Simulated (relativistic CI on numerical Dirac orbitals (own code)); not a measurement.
# Bk XXXVII: sensitivity of the levels to the model

Base calculation: Dirac-Coulomb-Breit CI, orbitals from a KLI potential per configuration, QED by a radiative potential, unscaled Slater integrals.

Configurations in the expansion (outside the closed core [Kr]): 4d10.4f14.5s, 4d10.4f14.5p, 4d10.4f14.5d, 4d10.4f13.5s2, 4d10.4f14.5f, 4d10.4f13.5s.5p, 4d10.4f14.5g, 4d10.4f13.5s.5d, 4d10.4f14.6s, 4d9.4f14.5s2, 4d10.4f14.6p, 4d10.4f13.5s.5f, 4d10.4f14.6d, 4d10.4f13.5s.6s, 4d9.4f14.5s.5p, 4d10.4f14.6f, 4d10.4f14.7s, 4d10.4f13.5s.6p. Double excitations out of closed p, d and f shells are left out; levels of such configurations are missing from the list, as are those of other unlisted configurations, and high levels can miss mixing partners.

Variants: (1) P86 correlation estimate; (2) non-relativistic limit. Shifts of the energy above 4d10.4f14.5s 2S_1/2, in eV, for the lowest level and the first level of each name with at least 55 % of one term (blank where a level changes its place among those of its configuration and J or its character, or is not in the variant):

| Level | Base | Δ(1) | Δ(2) |
| --- | --- | --- | --- |
| 4d10.4f14.5s 2S_1/2 | 0.000 | 0.000 | 0.000 |
| 4d10.4f14.5p 2P°_1/2 | 79.181 | +0.270 | -14.882 |
| 4d10.4f14.5p 2P°_3/2 | 184.399 | +0.270 | -120.101 |
| 4d10.4f13.5s2 2F°_7/2 | 214.317 | +1.240 | +181.744 |
| 4d10.4f13.5s2 2F°_5/2 | 230.227 | +1.240 | +165.834 |
| 4d10.4f13.5s.5p 4G_5/2 | 299.858 | +1.476 | +150.331 |
| 4d10.4f14.5d 2D_5/2 | 326.211 | +0.524 | -146.285 |
| 4d10.4f13.5s.5p 4G_11/2 | 389.489 | +1.476 | +60.699 |
| 4d10.4f13.5s.5p 2D_3/2 | 391.122 | +1.476 |  |
| 4d10.4f13.5s.5p 4F_9/2 | 392.664 | +1.476 |  |
| 4d10.4f13.5s.5p 4D_1/2 | 404.044 | +1.476 | +44.708 |
| 4d10.4f13.5s.5p 4D_3/2 | 406.000 | +1.476 |  |
| 4d10.4f13.5s.5p 2F_5/2 | 421.553 | +1.476 |  |
| 4d10.4f14.5f 2F°_5/2 | 475.338 | +0.613 | -147.359 |
| 4d10.4f14.5f 2F°_7/2 | 480.331 | +0.613 | -152.352 |
| 4d10.4f13.5s.5d 4P°_5/2 | 515.527 | +1.720 | +51.909 |
| 4d10.4f13.5s.5d 4H°_7/2 | 533.458 | +1.720 |  |
| 4d10.4f13.5s.5d 4F°_3/2 | 535.963 | +1.720 | +36.818 |
| 4d10.4f13.5s.5d 4H°_13/2 | 536.402 | +1.720 | +34.264 |
| 4d10.4f13.5s.5d 4G°_11/2 | 539.760 | +1.720 |  |
| 4d10.4f13.5s.5d 2F°_7/2 | 540.081 | +1.720 | +34.986 |
| 4d10.4f13.5s.5d 2P°_1/2 | 541.855 | +1.720 |  |

At this charge energies of transitions that change n are usually good to better than 1 %, and those within a shell (Δn = 0) to a few per cent.

Ionisation energy from the two ground configurations alone: base 1393.28 eV; P86 correlation estimate 1394.09 eV. The NIST ASD value (theoretical) is 1410 eV.

LS names give the leading component of a level, which can be under half, so a name can repeat, a term be missing and a line seem to break the LS rules.

Time and hardware: 3 timed runs behind this needed 0.61 to 0.93 s of wall time each, on one thread of Intel Xeon 6975P-C (Granite Rapids). The hosts were shared with other jobs.
